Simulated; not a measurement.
Basis-set extrapolation for `N=C(F)[SiH3]` (PBE0-D4/def2-TZVP geometry, frozen core). Multiplicity 1, RHF reference.

```tsv
	def2-TZVPP	def2-QZVPP
HF	-483.086896	-483.104759
MP2 correlation	-0.730961	-0.788884
CCSD(T) correlation	-0.790447	not run
```

Energies in hartree. Use E(X) = E(∞) + A·exp(−7.88·√X) for Hartree–Fock and E(X) = E(∞) + B·X^(−2.97) for correlation, with X = 3 and 4, and add CCSD(T) minus MP2 of the smaller set to the MP2 limit.

**Question.** What is the CCSD(T) energy at the basis-set limit?

**Answer.** HF limit: -483.104759 + (-0.017863) × 0.13774 = -483.10722. MP2 limit: -0.788884 + (-0.057923) × 0.74074 = -0.83179. Higher-order term: -0.790447 − (-0.730961) = -0.05949. Total: -483.99850 hartree, 76.0 kcal/mol below CCSD(T)/def2-TZVPP.

Wall times of runs on this molecule (8 atoms): PBE0-D4/def2-TZVPP single point, 2.2 s; PBE0-D4/def2-TZVP vibrational analysis, 77 s. They ran on 2 threads of Arm Neoverse V2. The hosts were shared, so the times are rough. The program was a development build.
